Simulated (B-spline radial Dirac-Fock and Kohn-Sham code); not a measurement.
# Scattering functions of Th¹⁵⁺

System: thorium as Th¹⁵⁺, configuration 1s2 2s2 2p6 3s2 3p6 3d10 4s2 4p6 4d10 4f14 5s2 5p6 5d7.

These are calculated numbers from a radial finite-basis atomic code; the model is configuration-average Dirac-Fock orbitals. f₀ is the Fourier transform of the spherical electron density, S the Waller-Hartree incoherent function, and s = sin θ/λ. The electron scattering factor follows from the Mott-Bethe formula f_e = 0.023934 Å⁻¹·(Z − f₀)/s².

```tsv
s (Å⁻¹)	f₀	S	f_e (Å)
0	75.000	0.000	–
0.05	74.704	0.252	146.442
0.1	73.829	0.982	38.703
0.15	72.421	2.120	18.699
0.2	70.546	3.566	11.640
0.25	68.291	5.214	8.313
0.3	65.750	6.968	6.449
0.35	63.021	8.757	5.271
0.4	60.197	10.535	4.458
0.45	57.359	12.281	3.858
0.5	54.574	13.987	3.392
0.6	49.353	17.289	2.702
0.7	44.752	20.443	2.210
0.8	40.794	23.414	1.840
0.9	37.393	26.148	1.554
1	34.425	28.617	1.330
1.1	31.783	30.833	1.152
1.2	29.391	32.836	1.007
1.4	25.218	36.386	0.791
1.6	21.804	39.548	0.638
1.8	19.132	42.448	0.524
2	17.124	45.131	0.436
2.5	14.015	50.933	0.291
3	11.973	55.362	0.207
3.5	10.109	58.594	0.156
4	8.426	61.017	0.122
5	6.108	64.507	0.080
6	4.981	66.932	0.057
```

f₀ starts at the number of electrons, 75, and has fallen to half at s ≈ 0.90 Å⁻¹. The sum of ⟨r²⟩ over the electrons is 16.16 bohr². For an ion f_e diverges as s goes to zero, because of the net charge.
